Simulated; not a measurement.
Consider the substitution at a C–C bond: `FCC(Br)I` + `N#CO` → `N#COCF` + `BrCI`.

Calculated with an electronic-structure code (gas phase, PBE0-D4/def2-TZVP geometries, no zero-point term in ΔE). CCSD(T)/CBS is the MP2 limit (def2-TZVPP, def2-QZVPP) plus CCSD(T) − MP2 in def2-TZVPP, frozen cores. This one scheme is used for every species. DFT in def2-TZVPP. B3LYP here is the variant with VWN-RPA as its local correlation; programs differ in this. Elements past krypton have def2 core potentials. For Br, I outer-core shells are correlated without core-valence functions, which leaves a few kJ/mol of doubt a bond. Scalar relativity is left out up to krypton. One conformer a species, not always the lowest.

`FCC(Br)I`:

Z-matrix (Å, degrees):
```
C
C 1 1.509
F 1 1.374 2 109.8
H 1 1.095 2 109.0 3 118.5
H 1 1.092 2 110.9 3 -120.7
I 2 2.134 1 111.8 3 61.1
Br 2 1.930 1 107.9 3 -174.7
H 2 1.086 1 111.9 3 -57.4
```

`N#CO`:

```xyz
4

N    -0.914    0.843   -1.032
C    -0.198    0.196   -0.403
O     0.634   -0.550    0.242
H     0.478   -0.489    1.193
```

`N#COCF`:

Cartesian coordinates in Å:
```
N 0.448 2.455 -0.131
C -0.115 1.450 -0.142
O -0.785 0.349 -0.176
C -0.030 -0.839 0.009
F 0.291 -0.973 1.312
H -0.696 -1.647 -0.290
H 0.887 -0.794 -0.582
```

`BrCI`:

Cartesian coordinates in Å:
```
Br 1.726 -0.670 -0.115
C -0.058 -0.030 0.188
I -0.985 0.835 -1.520
H -0.014 0.736 0.953
H -0.669 -0.871 0.494
```

```tsv
level	ΔE (kJ/mol)
PBE0-D4	27.6
B3LYP-D4	23.2
```

Q: What does CCSD(T)/CBS give? (An estimate is asked.)

A: The calculation gave: +32.6 kJ/mol. The listed levels differ from it by -5.0, -9.4 kJ/mol.

Largest T1 diagnostic among the species: 0.014.

The D4 term adds +7.3 kJ/mol with B3LYP and +3.8 kJ/mol with PBE0; it sums over pairs of atoms, weighted by their polarisabilities, and B3LYP, whose exchange is more repulsive, gets the larger term. In def2-TZVPP, CCSD(T) changes the Hartree–Fock value by +19.3 kJ/mol (the triples alone add +1.7 kJ/mol) and MP2 changes it by +26.0 kJ/mol.

CCSD(T)/CBS has its own doubt, a few kJ/mol and more with outer-core shells, so smaller differences from it don't rank the levels.

Wall-clock times of runs on species here (4 to 8 atoms): PBE0-D4/def2-TZVPP single point (4 runs), 1.8 to 5.5 s each on 2 threads; MP2/def2-QZVPP single point (2 runs), 3.8 to 11 s each on 2 threads, plus one NVIDIA H100 GPU for one of the runs; PBE0-D4/def2-TZVP relaxation (4 runs), 9.1 to 23 s each on 2 threads, plus one NVIDIA H100 GPU for one of the runs; PBE0-D4/def2-TZVP vibrational analysis (3 runs), 22 to 45 s each on 2 threads, plus one NVIDIA H100 GPU for one of the runs. The processor was AMD EPYC 7R13 (where recorded). Some hosts and some GPUs were shared, and the program was a development build.
